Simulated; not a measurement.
Worked example: the step energy

An elementary step of CH$_{7}$AlN$_{2}$, closed shell (CH₇AlN₂ ([CH3][NH][AlH][NH2]) → AlNH₂ ([NH][AlH]) + CH₅N ([CH3][NH2]) (still joined by a long Al–N bond); Al–N, N–H broken or loosened, N–H formed or tightened). “Start” and “end” are the PBE0-D4/def2-TZVP structures reached by relaxing down either side of its saddle point, with the molecules still in contact.

Computed with an electronic-structure code (basis: def2-TZVPP and def2-QZVPP); correlated methods freeze the cores.

Energies in eV:

| quantity | end | start |
| --- | --- | --- |
| Hartree–Fock, triple zeta (X = 3) | -10688.62636 | -10691.25090 |
| Hartree–Fock, quadruple zeta (X = 4) | -10689.04829 | -10691.67086 |
| MP2 correlation, X = 3 | -19.21359 | -18.72956 |
| MP2 correlation, X = 4 | -20.52502 | -20.03595 |
| CCSD(T) correlation, X = 3 | -20.91513 | -20.44784 |

Work out the step energy at the basis limit: extrapolate Hartree–Fock as E(X) = E∞ + A exp(−7.88 √X) and the MP2 correlation as E(X) = E∞ + B X^−2.97 (the exponents that Neese and Valeev fitted for def2-TZVPP and QZVPP), then add CCSD(T) − MP2 in triple zeta.

Each step is linear, so take the differences first (end − start): Hartree–Fock 2.62454 (X = 3) and 2.62257 (X = 4); MP2 correlation -0.48403 and -0.48907; CCSD(T) correlation -0.46729.
Two points give E∞ = E(4) + w [E(4) − E(3)], with w = 1/(exp(7.88 (2 − √3)) − 1) = 0.1377 for Hartree–Fock and w = 1/((4/3)^2.97 − 1) = 0.7407 for the correlation.
Hartree–Fock: 2.62257 + 0.1377 × (-0.00197) = 2.6223 eV.
MP2 correlation: -0.48907 + 0.7407 × (-0.00504) = -0.4928 eV.
CCSD(T) − MP2: -0.46729 − (-0.48403) = 0.0167 eV.
Sum: 2.6223 + (-0.4928) + 0.0167 = 2.1462 eV, or 49.49 kcal/mol. Plain CCSD(T) in triple zeta gives 2.1573 eV, so the larger basis shifts the result by -0.0111 eV.

No T1 diagnostic of these runs exceeds 0.020.

Labels in which every atom is bracketed show which atoms are joined, not bond orders.

For scale, one of the runs: CCSD(T)/def2-TZVPP, 233 basis functions, launched by `dft run in.yaml --threads 4 --pin off --events-out ev --progress --plain --max-ram 9574MiB`. The run took 89 s on 4 CPU threads of an Intel Xeon (shared host), with 4.2 GiB of host memory at its peak.
